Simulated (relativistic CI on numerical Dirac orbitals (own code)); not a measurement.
## Bh⁸⁵⁺: sensitivity of the levels to the model

Base calculation: Dirac-Coulomb-Breit CI, orbitals from a KLI potential per configuration, a model potential for QED, unscaled Slater integrals.

CI space (outside the closed core [Ne]): 3s²3p⁶3d⁴, 3s²3p⁵3d⁵, 3s²3p⁴3d⁶, 3s3p⁶3d⁵, 3p⁶3d⁶, 3s3p⁵3d⁶, 3s²3p⁶3d³4s, 3s²3p⁶3d³4p, 3s²3p⁴3d⁵4s, 3s²3p⁶3d³4d, 3s²3p⁵3d⁴4s, 3s²3p⁶3d³4f, 3s²3p⁴3d⁵4p, 3s²3p⁶3d²4s², 3s²3p⁵3d⁴4p, 3s²3p⁶3d²4s4p, 3s²3p⁵3d⁴4f, 3s²3p⁶3d³5s, 3s²3p⁵3d³4s², 3s²3p⁶3d³5p, 3s²3p⁶3d²4p4d, 3p⁶3d⁵4s. Levels of other configurations are missing.

The lowest level and the first level of each name with at least 55 % of one term (blank where a level has no safe partner in the second run):

```
         Level  Base (eV)  Shift (eV)
 3s²3p⁶3d⁴ ³P0       0.00        0.00
 3s²3p⁶3d⁴ ⁵D2     800.37        0.00
 3s²3p⁶3d⁴ ⁵D0     802.69        0.00
 3s²3p⁶3d⁴ ³H5     810.61        0.00
 3s²3p⁶3d⁴ ¹I6     812.91        0.00
 3s²3p⁶3d⁴ ³F4     860.94        0.00
 3s²3p⁶3d⁴ ¹S0     917.72        0.00
 3s²3p⁶3d⁴ ³H6    1221.62        0.00
 3s²3p⁶3d⁴ ³G5    1223.08        0.00
 3s²3p⁶3d⁴ ³P1    1269.64        0.00
3s²3p⁵3d⁵ ³P°0    1368.43       +0.44
```

At this charge energies of transitions that change n are usually good to better than 1 %, and those within a shell (Δn = 0) to a few per cent.

(1) One thing was changed in a second run, which moved the levels as shown. Which?
A. Breit term removed
B. one mean potential for all configurations
C. P86 correlation estimate
D. QED terms removed
E. configuration mixing switched off
F. only the first 3 configurations

Answers

(1) C. P86 correlation estimate. A correlation estimate moves all levels of a configuration together before mixing; mixed levels move by a weighted share.

LS names give the leading component of a level, which can be under half, so a name can repeat, a term be missing and a line seem to break the LS rules.

Time and hardware: two timed runs behind this needed 20 s of wall time each, on one thread (processor not recorded).
